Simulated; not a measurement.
## Ligand exchange: CH8O2Si2 + Ge2H6O2 → CH8O3Si2 + GeH2(GeH3)(OH)

Species: CH8O2Si2 `O[SiH2]C[SiH2]O`, singlet; Ge2H6O2 `[OH][GeH2][GeH2][OH]`, singlet; CH8O3Si2 `O[SiH2]C[SiH](O)O`, singlet; GeH2(GeH3)(OH), singlet. The partners trade H for OH: Si–H and Ge–OH bonds give way to Si–OH and Ge–H.

Shapes, held fixed at every level: PBE0-D4/def2-TZVP. Flexible molecules stand in one conformer, not always the lowest. Programs: an electronic-structure code. Electronic energies: no zero-point or thermal term.

```json
{"level": "r2SCAN-D4/def2-TZVPP", "kind": "meta-GGA", "ΔE (kJ/mol)": "-102.6", "less CCSD(T)/def2-TZVPP": "-3.2"}
{"level": "B3LYP-D4/def2-TZVPP", "kind": "global hybrid", "ΔE (kJ/mol)": "-98.1", "less CCSD(T)/def2-TZVPP": "+1.3"}
{"level": "PBE0-D4/def2-TZVPP", "kind": "global hybrid", "ΔE (kJ/mol)": "-100.0", "less CCSD(T)/def2-TZVPP": "-0.6"}
{"level": "wB97X-V/def2-TZVPP", "kind": "range-separated hybrid", "ΔE (kJ/mol)": "-98.1", "less CCSD(T)/def2-TZVPP": "+1.3"}
{"level": "B2PLYP/def2-TZVPP", "kind": "double hybrid", "ΔE (kJ/mol)": "-98.1", "less CCSD(T)/def2-TZVPP": "+1.3"}
{"level": "CCSD/def2-TZVPP", "kind": "coupled cluster or CI", "ΔE (kJ/mol)": "-100.4", "less CCSD(T)/def2-TZVPP": "-1.0"}
{"level": "CCSD(T)/def2-TZVPP", "kind": "coupled cluster or CI", "ΔE (kJ/mol)": "-99.4", "less CCSD(T)/def2-TZVPP": "0.0"}
```

The highest level, CCSD(T)/def2-TZVPP, gives ΔE = -99.4 kJ/mol; the levels span -102.6 to -98.1. The column of differences is taken from that level and isn't an error. No measured value is set beside it here. Relativity is left out for Ge. Outer-core shells of Ge are correlated, in sets that cover them unevenly.

Cost: 26 timed runs behind this (inputs of 9 to 14 atoms) took 1.6 s to 3.1 min of wall time each (median 3.8 s), on 2 to 4 threads of AMD EPYC 7B13 or AMD EPYC 7R13 (where recorded), plus one NVIDIA H100 GPU for 12 of the runs. Some hosts and some GPUs were shared with other jobs. The program was a development build.
